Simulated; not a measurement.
Program: an electronic-structure code.

Input file:

```yaml
crystal:
  periodic: [false, false, false]
  atoms:
    - { symbol: B, position_ang: [-1.121711, -1.31961, 0.149263] }
    - { symbol: C, position_ang: [-0.24581, -0.205338, -0.352327] }
    - { symbol: "N", position_ang: [-0.180447, 0.183414, -1.724053] }
    - { symbol: Al, position_ang: [0.649715, -2.441827, 0.017327] }
    - { symbol: C, position_ang: [0.629226, 0.717448, 0.544957] }
    - { symbol: Si, position_ang: [-0.245542, 2.378735, 0.862767] }
    - { symbol: H, position_ang: [-1.84213, -1.83554, -0.627753] }
    - { symbol: H, position_ang: [-1.353094, -1.348722, 1.302415] }
    - { symbol: H, position_ang: [-0.644991, -0.475839, -2.402939] }
    - { symbol: H, position_ang: [0.7361, 0.559499, -2.094422] }
    - { symbol: H, position_ang: [1.518004, -2.669505, 1.237616] }
    - { symbol: H, position_ang: [1.033515, -3.085197, -1.300245] }
    - { symbol: H, position_ang: [0.807893, 0.213704, 1.514916] }
    - { symbol: H, position_ang: [1.620371, 0.905723, 0.075921] }
    - { symbol: H, position_ang: [-1.545716, 2.148236, 1.468618] }
    - { symbol: H, position_ang: [-0.406696, 3.093763, -0.392899] }
    - { symbol: H, position_ang: [0.572312, 3.180756, 1.761238] }
magnetization:
  spin_polarized: true
basis:
  gaussian: { orbitals: STO-3G }
hamiltonian:
  xc: blyp
  dispersion: d4
neb:
  order_check: false
  images: 7
  f_tol: 0.05
  max_iterations: 8
  final_atoms:
    - { symbol: B, position_ang: [-1.121711, -1.31961, 0.149263] }
    - { symbol: C, position_ang: [-0.24581, -0.205338, -0.352327] }
    - { symbol: "N", position_ang: [-0.180447, 0.183414, -1.724053] }
    - { symbol: Al, position_ang: [0.649715, -2.441827, 0.017327] }
    - { symbol: C, position_ang: [0.629226, 0.717448, 0.544957] }
    - { symbol: Si, position_ang: [-0.245542, 2.378735, 0.862767] }
    - { symbol: H, position_ang: [-1.84213, -1.83554, -0.627753] }
    - { symbol: H, position_ang: [-1.353094, -1.348722, 1.302415] }
    - { symbol: H, position_ang: [-0.644991, -0.475839, -2.402939] }
    - { symbol: H, position_ang: [0.7361, 0.559499, -2.094422] }
    - { symbol: H, position_ang: [1.518004, -2.669505, 1.237616] }
    - { symbol: H, position_ang: [1.033515, -3.085197, -1.300245] }
    - { symbol: H, position_ang: [0.807893, 0.213704, 1.514916] }
    - { symbol: H, position_ang: [1.620371, 0.905723, 0.075921] }
    - { symbol: H, position_ang: [-1.545716, 2.148236, 1.468618] }
    - { symbol: H, position_ang: [-0.406696, 3.093763, -0.392899] }
    - { symbol: H, position_ang: [0.572312, 3.180756, 1.761238] }
  initial_path: idpp
```

Command:

```bash
$ dft run input.yaml --threads 1 --pin off --max-ram 2048MiB --backend cpu --events-out ev --progress --plain --runs-dir out
```

Problem. What does the program answer?

Solution. The program refused the input.

```
Error: invalid value for `neb.final_atoms`: is identical to crystal.atoms — the two endpoints must differ for a path to exist
```

The BLYP-D4/STO-3G path search behind this (17 atoms in its input) lasted 0.06 s of wall time on one thread of Intel Xeon at 2.7 GHz. The host was shared, and the program was a development build.
